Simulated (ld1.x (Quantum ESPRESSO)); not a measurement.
# Pseudopotential generation for Ba: ultrasoft, BP86, scalar-relativistic.

Ba, ultrasoft, made with ld1.x (Quantum ESPRESSO) 7.5 (BP86, scalar-relativistic). Core [Kr] 4d10, reference 5s2 5p6 5d0 6s2 6p0. Waves: 5s (bound): rcut 2.10, rcutus 2.55 bohr; 6s (bound): rcut 2.10, rcutus 2.55 bohr; 5p (bound): rcut 2.50, rcutus 2.80 bohr; 6p (bound, empty): rcut 2.50, rcutus 2.80 bohr; 5d (bound, empty): rcut 3.30, rcutus 4.05 bohr; 5d channel at 0.5 Ry: rcut 3.30, rcutus 4.05 bohr. Local part: all-electron potential smoothed inside 2.40 bohr (lloc = -1). Core correction: a·sin(br)/r model core inside 1.75 bohr. Augmentation charge: PSQ, inside the norm-conserving radii.

All-electron outer shells of the reference configuration (BP86, scalar-relativistic, ld1.x):

| shell | level (eV) | outermost node (bohr) | outermost maximum (bohr) |
| --- | --- | --- | --- |
| 4p | -181.06 | 0.35 | 0.65 |
| 4d | -89.75 | 0.32 | 0.70 |
| 5s | -33.76 | 0.80 | 1.47 |
| 5p | -18.81 | 0.86 | 1.67 |
| 6s | -3.35 | 1.97 | 4.10 |
| 5d | -2.13 | 1.00 | 2.49 |
| 6p | -1.31 | 2.36 | 5.40 |

Q: Does the generator finish with these settings?

A: No. ld1.x (Quantum ESPRESSO) 7.5 stopped with "chargeps: negative rho": the spherical valence density built from the smooth waves and the augmentation charge turned negative at some radius.

Cost: the run behind this lasted 0.64 s of wall time on one thread (processor not recorded).
